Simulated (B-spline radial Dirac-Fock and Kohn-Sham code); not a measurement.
**X-ray lines that fill the K vacancy in Md³⁺**

System: mendelevium as Md³⁺ in the configuration [Rn] 5f12, inside a Watson sphere of charge -3 and radius 2.4 Å (a model of the Madelung potential; inside it an electron's potential energy is raised by 18.0 eV).

Input file task.json (cfg lists n, l and occupation; rrms is the nuclear radius in fm):

```json
{"items": [{
  "Z": 101,
  "q": 3,
  "cfg": [[1, 0, 2], [2, 0, 2], [2, 1, 6], [3, 0, 2], [3, 1, 6], [3, 2, 10], [4, 0, 2], [4, 1, 6], [4, 2, 10], [4, 3, 14], [5, 0, 2], [5, 1, 6], [5, 2, 10], [5, 3, 12], [6, 0, 2], [6, 1, 6]],
  "A": 258,
  "rrms": 5.8921,
  "watson": [-3, 2.4],
  "do": ["binding", "quiet", "decay"],
  "holes": ["K", "L1", "L2", "L3", "M1", "M2", "M3", "M4", "M5", "N1", "N2", "N3", "N4", "N5", "N6", "N7"]
}]}
```

Launch: `python xray_run.py task.json out`

Calculated with a radial finite-basis atomic code, using a relativistic independent-particle model: LDA orbitals of the hole state, radiative multipoles to third order, Auger rates from the Coulomb interaction with a continuum orbital, Dirac-Fock energies.

```
        line  multipole  energy (eV)  width (meV)  share (%)
        K-L1         M1     117124.3          312      0.237
  Kα2 (K-L2)         E1     118083.5        40200       30.5
  Kα1 (K-L3)         E1     124166.0        61300       46.5
        K-M1         M1     138074.7          101     0.0767
  Kβ3 (K-M2)         E1     138512.3         7080       5.38
  Kβ1 (K-M3)         E1     139958.7        14300       10.9
Kβ5'' (K-M4)         E2     140629.7          307      0.233
 Kβ5' (K-M5)         E2     140902.4          330      0.251
        K-N1         M1     143491.3         30.5     0.0232
Kβ2'' (K-N2)         E1     143695.0         1810       1.38
 Kβ2' (K-N3)         E1     144092.7         3880       2.95
        K-N4         E2     144411.5         96.7     0.0735
        K-N5         E2     144481.7          105     0.0795
        K-O2         E1     145132.2          478      0.363
        K-O3         E1     145234.2         1020      0.772
        K-O4         E2     145361.6         22.8     0.0174
        K-O5         E2     145376.9         24.4     0.0186
        K-P2         E1     145486.4         85.3     0.0648
        K-P3         E1     145504.0          163      0.124
```

The listed lines hold 100.0 % of the radiative rate. The radiative width is 132 eV in the length form and 135 eV in the velocity form; the two differ because the transition energies are not eigenvalue differences of the potential that gave the orbitals. Kα2/Kα1 is 0.656 and Kβ/Kα is 0.294.
